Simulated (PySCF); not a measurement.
Isomers of C7H6F4, one GFN2-xTB conformer each. Single-point energies are computed at PBE0/pcSseg-1 (PySCF, gas phase, no added dispersion term), electronic only.

Question: Rank them by PBE0/pcSseg-1 energy, lowest first (kcal/mol).
A. `F[C@@H]1C=C(C(F)(F)F)[C@H]2C[C@@H]12`
B. `F[C@@H]1C=CCC=C1C(F)(F)F`
C. `FC(F)(F)[C@]12[C@@H]3C[C@@]1(F)C[C@@H]32`
D. `[CH3:1][C@@H:2]([C:3]#[C:4][CH2:5][F:6])[C:7]([F:8])=[C:9]([F:10])[F:11]` with C1–C2–C7–F8 105°
E. `[CH2:1]=[CH:2]/[C:3](=[CH:4]/[C:5](=[CH2:6])[F:7])[C:8]([F:9])([F:10])[F:11]` with C1–C2–C3–C4 -157°, C3–C4–C5–C6 159°
F. `[CH3:1][C:2]#[C:3][C@:4]([CH3:5])([F:6])[C:7]([F:8])=[C:9]([F:10])[F:11]` with C3–C4–C7–F8 -70°

Answer: B (0.0), A (7.2), E (26.8), C (29.7), F (60.9), D (66.8).

As drawn, the highest has a C≡C bond, which the lowest lacks. GFN2-xTB itself gives, in the same order: 1.4, 0.0, 30.8, 14.4, 43.6, 43.7. GFN2-xTB puts F[C@@H]1C=C(C(F)(F)F)[C@H]2C[C@@H]12 lowest instead; measured from each level's own lowest isomer, the values differ by up to 23.1 kcal/mol (C[C@@H](C#CCF)C(F)=C(F)F: 43.7 against 66.8).

Which frontier levels, dipoles and rotational constants go with these structures?

| SMILES | HOMO (eV, PBE0/pcSseg-1) | LUMO (eV) | dipole (D) | A, B, C (MHz) |
| --- | --- | --- | --- | --- |
| F[C@@H]1C=CCC=C1C(F)(F)F | -8.07 | -0.82 | 4.34 | 1841, 881.9, 694.1 |
| F[C@@H]1C=C(C(F)(F)F)[C@H]2C[C@@H]12 | -7.98 | -1.03 | 2.56 | 2002, 757.9, 645.2 |
| C=C/C(=C/C(=C)F)C(F)(F)F | -7.03 | -2.18 | 3.53 | 1803, 855.6, 672.4 |
| FC(F)(F)[C@]12[C@@H]3C[C@@]1(F)C[C@@H]32 | -8.16 | 1.44 | 3.33 | 1826, 962.4, 865.6 |
| CC#C[C@](C)(F)C(F)=C(F)F | -7.39 | 0.02 | 2.78 | 1486, 658.9, 630.1 |
| C[C@@H](C#CCF)C(F)=C(F)F | -7.43 | 0.04 | 1.20 | 1691, 524.5, 467.8 |

Run times: 6 timed runs behind this (PBE0/pcSseg-1 NMR shielding; inputs of 17 atoms) needed 31 s to 2.2 min of wall time each (median 49 s), on one thread (processor not recorded).
